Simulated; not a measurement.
Ionisation ladder of copper, from Cu I to Cu XXII. Each ion is in the ground configuration listed by NIST, and IE = E(next ion) - E(this ion). Calculated with a radial shooting solver on a logarithmic mesh with Libxc functionals: Dirac Kohn-Sham, BLYP, spin-unpolarised, spherical densities, finite nucleus; open shells fill j = l - 1/2 first; Fermi nuclear charge, rms radius 3.8823 fm.

species   configuration  E (hartree)  IE, Delta-SCF (eV)  -e(HOMO) (eV)   HOMO  IE, NIST (eV)       kind  error (eV)
Cu I      [Ar] 3d10 4s1  -1655.25437               8.277          4.651  4s1/2          7.726       exp.      +0.550
Cu II         [Ar] 3d10  -1654.95021              21.260         13.612  3d5/2         20.292       exp.      +0.968
Cu III         [Ar] 3d9  -1654.16891              38.885         29.524  3d5/2          36.84       exp.      +2.044
Cu IV          [Ar] 3d8  -1652.73993              59.511         48.741  3d5/2          57.38  semi-emp.      +2.131
Cu V           [Ar] 3d7  -1650.55295              82.696         70.705  3d5/2             80  semi-emp.      +2.896
Cu VI          [Ar] 3d6  -1647.51391              108.16         95.066  3d5/2            103  semi-emp.        +5.2
Cu VII         [Ar] 3d5  -1643.53920              135.70         121.60  3d5/2            139  semi-emp.        -3.3
Cu VIII        [Ar] 3d4  -1638.55223              165.69         150.59  3d3/2            166     theory        -0.3
Cu IX          [Ar] 3d3  -1632.46314              197.11         181.10  3d3/2            198     theory        -0.9
Cu X           [Ar] 3d2  -1625.21955              230.29         213.41  3d3/2          232.2  semi-emp.        -1.9
Cu XI          [Ar] 3d1  -1616.75646              265.18         247.46  3d3/2          265.3       exp.        -0.2
Cu XII             [Ar]  -1607.01138              367.52         350.14  3p3/2            367  semi-emp.        +0.5
Cu XIII    [Ne] 3s2 3p5  -1593.50541              402.82         385.03  3p3/2          401.0  semi-emp.        +1.8
Cu XIV     [Ne] 3s2 3p4  -1578.70219              438.92         420.74  3p3/2            436  semi-emp.        +2.9
Cu XV      [Ne] 3s2 3p3  -1562.57236              475.75         457.22  3p3/2            483  semi-emp.        -7.3
Cu XVI     [Ne] 3s2 3p2  -1545.08873              517.68         498.66  3p1/2            519  semi-emp.        -1.0
Cu XVII    [Ne] 3s2 3p1  -1526.06442              556.05         536.79  3p1/2            553  semi-emp.        +3.3
Cu XVIII       [Ne] 3s2  -1505.62993              634.23         615.49  3s1/2            633  semi-emp.        +1.7
Cu XIX         [Ne] 3s1  -1482.32231              671.57         652.90  3s1/2         670.61  semi-emp.        +1.0
Cu XX              [Ne]  -1457.64261              1692.3         1636.5  2p3/2           1691  semi-emp.        +1.8
Cu XXI     [He] 2s2 2p5  -1395.45260              1805.6         1748.5  2p3/2           1800  semi-emp.        +5.6
Cu XXII    [He] 2s2 2p4  -1329.09891              1921.3         1863.0  2p3/2           1918  semi-emp.        +3.3

Reference values: NIST Atomic Spectra Database (exp. = measured, semi-emp. = semi-empirical, theory = theoretical value adopted there). Errors are taken from the NIST values before rounding. The ionisation energy per charge of the ion left behind rises most, in proportion, at Cu XX ([Ne]), from 35.346 to 84.614 eV. Against the entries that are not theoretical the mean signed error is +1.4 % and the largest +7.1 %. Spin polarisation and multiplet splitting are left out, so open shells lie too high by an amount that depends on their filling.

Beside tabulated values, note that spin-unpolarised runs miss the spin-polarisation part of the exchange energy of open shells.

Time and hardware: 23 timed runs behind this took 0.04 to 4 s of wall time each (median 0.08 s), on one thread (processor not recorded).
